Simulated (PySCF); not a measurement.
**Core levels of Mo(NCH)(CO)5 (C#[N]->[Mo](<-[C-]#[O+])(<-[C-]#[O+])(<-[C-]#[O+])(<-[C-]#[O+])<-[C-]#[O+], C₆HMoNO₅)**

Geometry:
| atom | x (Å) | y (Å) | z (Å) |
| --- | --- | --- | --- |
| Mo1 | 0.001 | -0.001 | -0.312 |
| N2 | -0.003 | -0.009 | 1.840 |
| C3 | -0.010 | -0.014 | 2.994 |
| H4 | -0.017 | -0.019 | 4.073 |
| C5 | 0.001 | 0.005 | -2.306 |
| O6 | 0.000 | 0.009 | -3.455 |
| C7 | 2.048 | -0.017 | -0.331 |
| O8 | 3.191 | -0.026 | -0.373 |
| C9 | -2.047 | 0.013 | -0.334 |
| O10 | -3.190 | 0.021 | -0.377 |
| C11 | 0.016 | 2.046 | -0.321 |
| O12 | 0.024 | 3.190 | -0.351 |
| C13 | -0.013 | -2.049 | -0.332 |
| O14 | -0.021 | -3.192 | -0.370 |

Method: core levels at PBE0/pcSseg-1 (x2c-TZVPall-2c with s functions decontracted on Mo), no solvent, Gaussian nuclear model, PBE0-D3(BJ)/def2-SVP geometry; PySCF 2.14.0.

Spinor energies are not binding energies: they lack relaxation and carry the functional's self-interaction error, while the splittings of deep shells compare well with spectra.

Q: List the spinor energies −ε of Mo1 between 25 eV and 9 keV with their spin–orbit splittings (two-component X2C with spin–orbit coupling (screened-nuclear two-electron part)).

A: 
| shell | −ε (eV) | splitting (eV) |
| --- | --- | --- |
| 2s | 2826.7 |  |
| 2p1/2 | 2598.0 | 106.36 |
| 2p3/2 | 2491.7 |  |
| 3s | 490.2 |  |
| 3p1/2 | 402.9 | 17.76 |
| 3p3/2 | 385.1 |  |
| 3d3/2 | 230.99 | 3.29 |
| 3d5/2 | 227.70 |  |
| 4s | 69.06 |  |
| 4p1/2 | 43.72 | 2.50 |
| 4p3/2 | 41.22 |  |

Cost: the PySCF run behind this (14 atoms in its input) needed 15 min of wall time on one thread of Arm Neoverse V1, with a peak memory of 2.2 GiB. The host was shared, so the time is rough.
